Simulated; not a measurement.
Gas-phase electronic energies from the program, PBE0-D4/def2-TZVP geometries. CCSD(T)/CBS is the MP2 limit (def2-TZVPP, def2-QZVPP) plus CCSD(T) − MP2 in def2-TZVPP, frozen cores. This one scheme is used for every species. DFT in def2-TZVPP. B3LYP here is the variant with VWN-RPA as its local correlation; programs differ in this. For Ge outer-core shells are correlated without core-valence functions, which leaves a few kJ/mol of doubt a bond. Scalar relativity is left out up to krypton. Each species was taken in one conformer, which may not be the lowest.

Reaction (formal exchange of groups at a Ge–C bond): `[F][GeH2][CH2][GeH3]` + `C#CO` → `OC#[C][GeH3]` + `[CH3][GeH2][F]`

```csv
level,ΔE (kJ/mol),difference from CCSD(T)/CBS
PBE-D4,-34.6,-3.4
r2SCAN-D4,-37.9,-6.7
PBE0-D4,-35.1,-3.9
B3LYP-D4,-35.7,-4.5
ωB97X-V,-35.7,-4.5
ωB97M-V,-34.2,-3.0
B2PLYP,-39.0,-7.8
PBE,-37.4,-6.2
r2SCAN,-38.6,-7.4
PBE0,-37.7,-6.5
B3LYP,-40.2,-9.0
HF/def2-TZVPP,-45.2,-14.0
MP2/def2-TZVPP,-36.3,-5.1
SCS-MP2/def2-TZVPP,-38.5,-7.3
CCSD/def2-TZVPP,-35.8,-4.6
CCSD(T)/def2-TZVPP,-35.4,-4.2
HF/def2-QZVPP,-45.0,-13.8
MP2/def2-QZVPP,-33.7,-2.5
SCS-MP2/def2-QZVPP,-36.3,-5.1
HF/CBS(def2),-44.9,-13.7
MP2/CBS(def2),-32.0,-0.8
CCSD/CBS(def2),-31.5,-0.3
CCSD(T)/CBS,-31.2,0
```

Largest T1 diagnostic among the species: 0.013.

The D4 term adds +4.6 kJ/mol with B3LYP and +2.5 kJ/mol with PBE0; it sums over pairs of atoms, weighted by their polarisabilities, and B3LYP, whose exchange is more repulsive, gets the larger term. In def2-TZVPP, CCSD(T) changes the Hartree–Fock value by +9.8 kJ/mol (the triples alone add +0.4 kJ/mol) and MP2 changes it by +8.9 kJ/mol.

CCSD(T)/CBS has its own doubt, a few kJ/mol and more with outer-core shells, so smaller differences from it don't rank the levels.

Wall-clock times of runs on species here (5 to 11 atoms): PBE-D4/def2-TZVPP single point (4 runs), 0.5 to 4.1 s each; B97M-V/def2-TZVPP single point (3 runs), 1.4 to 9.5 s each; wB97M-V/def2-TZVPP single point (4 runs), 1.7 to 19 s each; PBE0-D4/def2-TZVP vibrational analysis (3 runs), 10 s to 2.1 min each. They ran on 2 to 4 threads of AMD EPYC 7R13 or Arm Neoverse V2 (where recorded). Some hosts were shared, so the times are rough. The program was a development build.
